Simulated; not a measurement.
Species: Cf0.1+. Configuration: [Kr] 4d10 4f14 5s2 5p(1/2: 2, 3/2: 3.9) 5d10 5f10 6s2 6p6 7s2 (fractional occupations, a model configuration). Calculated with a radial shooting solver on a logarithmic mesh with Libxc functionals: Dirac Kohn-Sham, PBEsol, spin-unpolarised, spherical densities, finite nucleus; open shells fill j = l - 1/2 first; Fermi nuclear charge, rms radius 5.84 fm (estimated from 0.836 A^(1/3) + 0.57 fm). Some entries of the table are withheld. Estimate them.

orbital  occ.  eigenvalue (Ry)  <r> (bohr)  r(max) (bohr)
1s1/2       2        -9927.201     0.01241       0.007216
2s1/2       2        -1900.117     0.05118        0.04399
2p1/2       2        -1839.063     0.04101        0.03075
2p3/2       4        -1452.229     0.05209        0.04050
3s1/2       2        -489.1912      0.1337         0.1246
3p1/2       2        -460.6873      0.1250         0.1148
3p3/2       4        -370.0927      0.1448         0.1340
3d3/2       4        -324.9006      0.1244         0.1025
3d5/2       6        -307.2186      0.1301         0.1075
4s1/2       2        -129.0831      0.2888         0.2765
4p1/2       2        -115.8631      0.2859         0.2716
4p3/2       4        -91.49199      0.3241         0.3082
4d3/2       4        -70.49035      0.3183         0.2949
4d5/2       6        -66.11500      0.3293         0.3051
4f5/2       6              (1)      0.3132         0.2555
4f7/2       8              (2)      0.3185         0.2599
5s1/2       2        -29.43017      0.5900         0.5647
5p1/2       2        -24.02644      0.6087         0.5769
5p3/2     3.9        -17.81707      0.6895         0.6504
5d3/2       4              (3)         (4)         0.6913
5d5/2       6              (5)         (6)         0.7146
6s1/2       2         -4.17583         (7)          1.189
6p1/2       2         -2.58464       1.459          1.290
6p3/2       4         -1.63118       1.740          1.507
5f5/2       6         -0.43407       1.175         0.8632
7s1/2       2         -0.33894       3.853          3.255
5f7/2       4         -0.31465       1.227         0.8816

Answer. 
(1) 4f5/2 eigenvalue (Ry): -38.43597
(2) 4f7/2 eigenvalue (Ry): -37.23675
(3) 5d3/2 eigenvalue (Ry): -9.88106
(4) 5d3/2 <r> (bohr): 0.7578
(5) 5d5/2 eigenvalue (Ry): -8.95803
(6) 5d5/2 <r> (bohr): 0.7857
(7) 6s1/2 <r> (bohr): 1.305

Cost: the calculation behind this took 0.26 s (wall time) on one thread (processor not recorded).
